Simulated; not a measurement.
Reaction (ligand exchange at the In–C bond): `C[C](=N)[InH][Cl]` + `CC(C)N` → `CC(C)[NH][InH][Cl]` + `CC=N`

Calculated with an electronic-structure code (gas phase, PBE0-D4/def2-TZVP geometries, no zero-point term in ΔE). CCSD(T)/CBS is the MP2 limit (def2-TZVPP, def2-QZVPP) plus CCSD(T) − MP2 in def2-TZVPP, frozen cores. Functionals use def2-TZVPP. Elements past krypton have def2 core potentials. For In outer-core shells are correlated without core-valence functions, which leaves a few kJ/mol of doubt a bond. One conformer a species, not always the lowest.

| level | ΔE (kJ/mol) |
| --- | --- |
| r2SCAN-D4 | -27.4 |
| ωB97X-V | -35.0 |
| PBE0 | -25.4 |
| HF/def2-TZVPP | -39.8 |

Task: What does CCSD(T)/CBS give? (Best estimate.)

Result: the program gave: -37.3 kJ/mol. The listed levels differ from it by 9.9, 2.3, 11.9, -2.5 kJ/mol.

Largest T1 diagnostic among the species: 0.014.

From PBE to PBE0 (25 % exact exchange), in def2-TZVPP and without D4, ΔE moves by −5.5 kJ/mol. In def2-TZVPP, CCSD(T) changes the Hartree–Fock value by +4.9 kJ/mol (the triples alone add +1.3 kJ/mol) and MP2 changes it by +3.9 kJ/mol.

CCSD(T)/CBS has its own doubt, a few kJ/mol and more with outer-core shells, so smaller differences from it don't rank the levels.

Wall-clock times of runs on species here: PBE0-D4/def2-TZVP vibrational analysis (3 runs), 29 s to 2.1 min each. They ran on 2 to 4 threads of Arm Neoverse V2 or Intel Xeon Platinum 8488C (where recorded). Some shared hosts; development build.
